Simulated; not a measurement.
`N/C(F)=C/[SiH3]` + HBr → `F/C(Br)=C\[SiH3]` + NH₃  (substitution at a C–N bond)

Isolated molecules relaxed with PBE0-D4/def2-TZVP; ΔE leaves out vibrations. CCSD(T)/CBS is the MP2 limit (def2-TZVPP, def2-QZVPP) plus CCSD(T) − MP2 in def2-TZVPP, frozen cores. This one scheme is used for every species. Double bonds are as drawn, so ΔE can hold a change between cis and trans. DFT in def2-TZVPP. B3LYP here is the variant with VWN-RPA as its local correlation; programs differ in this. For Br outer-core shells are correlated without core-valence functions, which leaves a few kJ/mol of doubt a bond. Scalar relativity is left out up to krypton. Each species was taken in one conformer, which may not be the lowest.

```tsv
level	ΔE (kcal/mol)	difference from CCSD(T)/CBS
r2SCAN-D4	10.0	2.3
PBE	8.8	1.1
B3LYP	9.9	2.2
HF/def2-TZVPP	13.6	5.9
MP2/def2-TZVPP	7.4	-0.3
CCSD/def2-TZVPP	9.0	1.3
CCSD(T)/def2-TZVPP	8.1	0.4
MP2/def2-QZVPP	7.2	-0.5
HF/CBS(def2)	13.5	5.8
MP2/CBS(def2)	7.1	-0.6
CCSD(T)/CBS	7.7	0
```

Largest T1 diagnostic among the species: 0.012.

From PBE to PBE0 (25 % exact exchange), in def2-TZVPP and without D4, ΔE moves by +1.8 kcal/mol. In def2-TZVPP, CCSD(T) changes the Hartree–Fock value by −5.5 kcal/mol (the triples alone add −0.9 kcal/mol) and MP2 changes it by −6.2 kcal/mol.

CCSD(T)/CBS has its own doubt, a few kJ/mol and more with outer-core shells, so smaller differences from it don't rank the levels.

Wall-clock times of runs on species here (2 to 11 atoms): PBE0-D4/def2-TZVPP single point (4 runs), 0.46 to 2.6 s each; PBE0-D4/def2-TZVP vibrational analysis (3 runs), 3.5 s to 2.6 min each; PBE0-D4/def2-TZVP relaxation (4 runs), 2.4 to 26 s each; CCSD(T)/def2-TZVPP single point (4 runs), 0.89 s to 2.6 min each. They ran on 2 to 4 threads of various AMD EPYC, Arm Neoverse and Intel Xeon processors (where recorded). Some hosts were shared, and the program was a development build.
